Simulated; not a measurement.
Removal energies from the moscovium ion Mc11+, [Rn] 5f14 6d4, by Delta-SCF beside the eigenvalue of the level emptied. Calculated with a radial shooting solver on a logarithmic mesh with Libxc functionals: scalar-relativistic Kohn-Sham, PBEsol, spin-polarised, spherical densities, finite nucleus; Fermi nuclear charge, rms radius of each element as measured or else 0.836 A^(1/3) + 0.57 fm. Open shells are filled with parallel spins first.

| removed from | final configuration | Delta-SCF (eV) | -eigenvalue (eV) |
|---|---|---|---|
| 6d | [Rn] 5f14 6d3 | 181.27 | 172.62 |
| 6p | [Hg] 5f14 6p5 6d4 | 251.98 | 242.15 |
| 5f | [Rn] 5f13 6d4 | 290.62 | 276.33 |
| 6s | [Xe] 4f14 5d10 5f14 6s1 6p6 6d4 | 349.49 | 338.04 |

Timing: 5 timed runs behind this took 0.26 to 0.27 s of wall time each (median 0.26 s), on one thread (processor not recorded).
